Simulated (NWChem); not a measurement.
```tsv
	SMILES	formula	geometry optimised at
A	O=CO[SiH2][SiH3]	CH6O2Si2	PBE0/def2-SVP
B	C1C(=O)O[Si@@H]1F	C2H3FO2Si	PBE0/def2-SVP
C	[Mo](=[O])([OH])(=[O])[OH]	MoH2O4	PBE0/def2-SVP
D	[F][Ta]([F])([F])([F])[F]	TaF5	PBE0/def2-SVP
```

Problem. Rank by dipole moment, lowest first, as NWChem gives it at B3LYP/def2-SVP; def2 core potentials past Kr. Flexible species stand in one conformer each, which need not be the lowest.

Solution. D (0.00 D), A (1.34 D), C (2.62 D), B (3.63 D)
